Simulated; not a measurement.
Isolated molecules relaxed with PBE0-D4/def2-TZVP; ΔE leaves out vibrations. CCSD(T)/CBS is the MP2 limit (def2-TZVPP, def2-QZVPP) plus CCSD(T) − MP2 in def2-TZVPP, frozen cores. This one scheme is used for every species. Functionals use def2-TZVPP. One conformer a species, not always the lowest.

Reaction (ligand exchange at the Si–O bond): `O=CO[SiH3]` + `[OH][Al]([O][SiH3])[O][SiH3]` → `[SiH3][O][Al]([O][SiH3])[O][SiH3]` + `O=CO`

`O=CO[SiH3]`:

```xyz
8

O    -0.074    0.431    1.808
C     0.906    0.308    1.130
O     0.887   -0.003   -0.163
Si   -0.628   -0.241   -0.894
H     1.934    0.438    1.496
H    -0.269   -0.562   -2.293
H    -1.329   -1.375   -0.256
H    -1.426    1.003   -0.828
```

`[OH][Al]([O][SiH3])[O][SiH3]`:

Cartesian coordinates in Å:
```
O 1.802 1.555 1.224
Al 0.605 0.626 0.490
O 1.068 -0.648 -0.483
Si 1.831 -1.791 -1.348
O -1.019 0.964 0.726
Si -2.640 0.879 0.635
H 1.599 2.297 1.791
H 0.843 -2.552 -2.157
H 2.538 -2.734 -0.442
H 2.823 -1.169 -2.265
H -3.179 2.161 0.110
H -3.064 -0.225 -0.268
H -3.206 0.637 1.988
```

`[SiH3][O][Al]([O][SiH3])[O][SiH3]`:

Z-matrix (Å, degrees):
```
Si
O 1 1.624
H 1 1.487 2 109.7
H 1 1.487 2 109.7 3 -119.8
H 1 1.488 2 110.6 3 120.1
Al 2 1.669 1 167.9 3 -110.8
O 6 1.669 2 120.0 1 -179.5
O 6 1.668 2 120.0 1 0.5
Si 7 1.624 6 167.0 2 0.3
Si 8 1.624 6 168.3 2 -178.9
H 9 1.488 7 110.7 6 3.9
H 9 1.486 7 109.7 6 124.0
H 9 1.487 7 109.7 6 -116.2
H 10 1.488 8 110.6 6 8.1
H 10 1.487 8 109.7 6 -112.0
H 10 1.486 8 109.8 6 128.2
```

`O=CO`:

Z-matrix (Å, degrees):
```
C
O 1 1.194
O 1 1.335 2 125.1
H 1 1.099 2 125.1 3 -180.0
H 3 0.969 1 107.3 2 0.0
```

```
                            species  BLYP-D4 energy (Eh)
                       `O=CO[SiH3]`           -480.55227
     `[OH][Al]([O][SiH3])[O][SiH3]`          -1051.66434
`[SiH3][O][Al]([O][SiH3])[O][SiH3]`          -1342.40571
                             `O=CO`           -189.82202
```

(1) Work out ΔE.

Largest T1 diagnostic among the species: 0.016.

Results:

(1) ΔE = (-1342.40571) + (-189.82202) − (-480.55227) − (-1051.66434) = -0.01112 Eh = -7.0 kcal/mol. CCSD(T)/CBS gives -6.7 kcal/mol.

From PBE to PBE0 (25 % exact exchange), in def2-TZVPP and without D4, ΔE moves by −0.9 kcal/mol. Leaving LDA and LC-ωPBE aside and taking each functional with its dispersion term where it has one, the values, not all of them listed here, spread over 2.4 kcal/mol, from BHLYP-D4 to revPBE-D4. At CCSD(T), def2-SVP lies −1.4 kcal/mol from the extrapolated value and def2-TZVPP −0.3 kcal/mol.

Wall times of runs on species here (5 to 16 atoms): BLYP-D4/def2-TZVPP single point (4 runs), 1.2 to 3.4 s each on 2 to 8 threads, plus one NVIDIA H100 GPU for one of the runs; LC-wPBE/def2-TZVPP single point (4 runs), 1.6 to 3.6 s each on 2 to 8 threads, plus one NVIDIA H100 GPU for one of the runs; MP2/def2-QZVPP single point (3 runs), 6 to 25 s each on 2 to 8 threads, plus one NVIDIA H100 GPU for one of the runs; CCSD(T)/def2-QZVPP single point, 8 min on 2 threads. They ran on various AMD EPYC and Arm Neoverse processors. The hosts and some GPUs were shared, and the program was a development build.
